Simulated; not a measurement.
Results of a calculation; reference values are marked as such.
All-electron atom: neutral flerovium in [Rn] 5f13 6d8.5 7s2 7p4.5 (fractional occupations, a model configuration). Level of theory: Dirac Kohn-Sham, PBE, spin-unpolarised, spherical densities, finite nucleus; open shells fill j = l - 1/2 first; Fermi nuclear charge, rms radius 6.1 fm (estimated from 0.836 A^(1/3) + 0.57 fm) (a radial shooting solver on a logarithmic mesh with Libxc functionals).

X-ray form factor f0, the Fourier transform of the density (f0(0) = 114):

sin(theta)/lambda (1/angstrom),f0 (electrons)
0.05,112.252
0.1,107.915
0.15,102.527
0.2,97.012
0.25,91.724
0.3,86.767
0.4,77.894
0.5,70.296
0.6,63.793
0.8,53.430
1,45.742
1.25,38.727
1.5,33.534
2,25.743

Cost: the calculation behind this needed 0.28 s on one thread (processor not recorded).
